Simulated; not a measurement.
Bk77+, 20 electrons, occupied as [Ar] 3d2 (the NIST ground configuration).

All-electron calculation, scalar-relativistic Kohn-Sham, r2SCAN, spin-polarised, spherical densities, finite nucleus; open shells are filled with parallel spins first (spin-orbit coupling, left out, can overturn this in heavy ions); meta-GGA in the generalised Kohn-Sham scheme; Fermi nuclear charge, rms radius 5.82 fm (estimated from 0.836 A^(1/3) + 0.57 fm). Program: a radial shooting solver on a logarithmic mesh with Libxc functionals.

Energy parts (eV):
total: -676620.72
kinetic: 847984.85
electron-nucleus: -1582832.32
Hartree: 65616.57
exchange-correlation: -7389.82

Orbitals (lengths in bohr, moments of r in powers of bohr; r(90%) holds 90 % of the orbital's charge):
orbital,occ.,eigenvalue (eV),<r>,<1/r>,<r^2>,r(90%)
1s up,1,-138839.8,0.01260,135.3,0.0002247,0.0235
1s down,1,-138839.8,0.01260,135.3,0.0002246,0.0235
2s up,1,-31747.81,0.05252,32.15,0.003288,0.0822
2s down,1,-31728.63,0.05249,32.17,0.003285,0.0821
2p up,3,-27077.06,0.04958,26.03,0.003012,0.0811
2p down,3,-27060.24,0.04954,26.04,0.003007,0.0810
3s up,1,-12283.72,0.1302,12.42,0.01940,0.190
3s down,1,-12259.17,0.1304,12.39,0.01944,0.191
3p up,3,-10953.07,0.1333,10.72,0.02058,0.198
3p down,3,-10929.33,0.1334,10.70,0.02062,0.198
3d up,2,-10049.20,0.1196,9.878,0.01652,0.182
3d down,0,-10018.22,0.1198,9.868,0.01657,0.183

The highest occupied level is 3d up at -10049.2 eV. Spin moment in Bohr magnetons: 2. The density falls to 0.001 e/bohr^3 at r = 0.44 bohr. The electron density at the nucleus is 1.048e+07 e/bohr^3 (large components only). For comparison, the ionisation energy in NIST's Atomic Spectra Database is 10280 eV (theoretical). In exact Kohn-Sham theory the highest level is minus the ionisation energy, but local and semilocal functionals leave it too shallow, through self-interaction and a potential that decays too fast; potentials with the right tail come closer.

Cost: the calculation behind this needed 0.15 s on one thread (processor not recorded).
